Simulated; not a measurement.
Reaction (redistribution): `[CH3][SnH2][F]` + `CC[SiH](F)I` → `[F][SnH2][I]` + `CC[SiH](C)F`

Calculated with an electronic-structure code (gas phase, PBE0-D4/def2-TZVP geometries, no zero-point term in ΔE). CCSD(T)/CBS adds triple-zeta CCSD(T) − MP2 to the extrapolated MP2 energy (def2 sets, frozen cores). Functionals use def2-TZVPP. def2 core potentials past Kr. For I, Sn outer-core shells are correlated without core-valence functions, which leaves a few kJ/mol of doubt a bond. One conformer a species, not always the lowest.

`[CH3][SnH2][F]`:

Z-matrix (Å, degrees):
```
C
Sn 1 2.124
H 1 1.090 2 109.3
H 1 1.090 2 109.4 3 -119.7
H 1 1.091 2 110.4 3 120.1
F 2 1.932 1 104.3 3 58.4
H 2 1.706 1 114.7 3 171.9
H 2 1.706 1 114.7 3 -55.0
```

`CC[SiH](F)I`:

```xyz
11

C     0.000   -0.205    1.419
C    -0.719    0.189    0.132
Si    0.276   -0.018   -1.419
F     0.711   -1.548   -1.573
I     2.311    1.320   -1.331
H     0.314   -1.251    1.394
H    -0.650   -0.073    2.286
H     0.892    0.404    1.575
H    -1.046    1.234    0.169
H    -1.627   -0.411   -0.006
H    -0.460    0.360   -2.646
```

`[F][SnH2][I]`:

```xyz
5

F     0.117    1.374   -1.263
Sn    0.208   -0.079   -0.015
I    -2.201   -0.223    1.100
H     0.509   -1.460   -0.956
H     1.367    0.388    1.134
```

`CC[SiH](C)F`:

```xyz
14

C    -0.578    1.053    1.366
C    -0.350    1.176   -0.139
Si    0.758   -0.138   -0.861
C     0.131   -1.862   -0.572
F     2.201   -0.013   -0.157
H    -1.213    1.858    1.743
H    -1.064    0.108    1.623
H     0.366    1.094    1.914
H     0.089    2.150   -0.380
H    -1.304    1.140   -0.678
H     0.971    0.106   -2.314
H     0.021   -2.071    0.495
H    -0.845   -2.000   -1.047
H     0.817   -2.601   -0.992
```

Is it downhill or uphill in electronic energy at CCSD(T)/CBS, and by how much? (An estimate is asked.)

The calculation gave: Downhill: ΔE = -0.34 eV.

What do these levels give: ωB97X-V, ωB97M-V, B2PLYP, CCSD/def2-TZVPP, HF/def2-QZVPP, MP2/CBS(def2)? (Estimate.)

The program gave: ωB97X-V -0.36, ωB97M-V -0.36, B2PLYP -0.37, CCSD/def2-TZVPP -0.32, HF/def2-QZVPP -0.50, MP2/CBS(def2) -0.30 eV.

Largest T1 diagnostic among the species: 0.013.

In def2-TZVPP, CCSD(T) changes the Hartree–Fock value by +0.19 eV (the triples alone add +0.02 eV) and MP2 changes it by +0.23 eV.

Wall-clock times of runs on species here (5 to 14 atoms): PBE0-D4/def2-TZVPP single point (4 runs), 1.3 to 5.5 s each on 2 to 4 threads; B97M-V/def2-TZVPP single point (3 runs), 3 to 9 s each on 2 to 4 threads; PBE0-D4/def2-TZVP relaxation (4 runs), 8 to 18 s each on 2 to 4 threads, plus one NVIDIA H100 GPU for one of the runs; PBE0-D4/def2-TZVP vibrational analysis (3 runs), 79 to 89 s each on 2 to 4 threads. They ran on AMD EPYC 7R13 or AMD EPYC 9R45 (where recorded). Some hosts and some GPUs were shared, so the times are rough. The program was a development build.
